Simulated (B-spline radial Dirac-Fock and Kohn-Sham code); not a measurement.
Satellites and hypersatellites of the K lines of Rn⁵⁺

System: the Rn⁵⁺ ion, [Xe] 4f14 5d10 6s2 6p1.

Method: Dirac-Fock ΔSCF + Breit + QED. Computed with a B-spline atomic structure program. Each two-hole energy is an average over J within one jj subconfiguration, not an observable level; in light atoms, where LS coupling holds, the j-resolved values are not observed lines, and for a K spectator the Kα1 hypersatellite is nearly forbidden. No correlation.

Lines without a spectator: Kα2 (K-L2) 81062.1 eV, Kα1 (K-L3) 83781.1 eV, Kβ3 (K-M2) 94235.0 eV, Kβ1 (K-M3) 94855.9 eV. Shifts in eV with one spectator hole (a dash: not computed, or left out as unreliable):

| spectator hole | Kα2 | Kα1 | Kβ3 | Kβ1 |
| --- | --- | --- | --- | --- |
| K (1s) | +1246.0 | +1378.8 | +1624.5 | +1656.2 |
| L2 (2p1/2) | +169.7 | +239.7 | – | +427.7 |
| L3 (2p3/2) | +107.0 | +125.5 | +285.9 | – |
| M2 (3p1/2) | – | +40.1 | +70.9 | +84.8 |
| M3 (3p3/2) | +17.51 | – | +53.1 | +55.2 |
| M4 (3d3/2) | +5.38 | +2.39 | – | – |
| M5 (3d5/2) | -0.80 | +4.33 | – | – |

Run: 88 s of CPU time on 1 thread of Neoverse-N1 (shared host), peak memory 0.62 GiB.
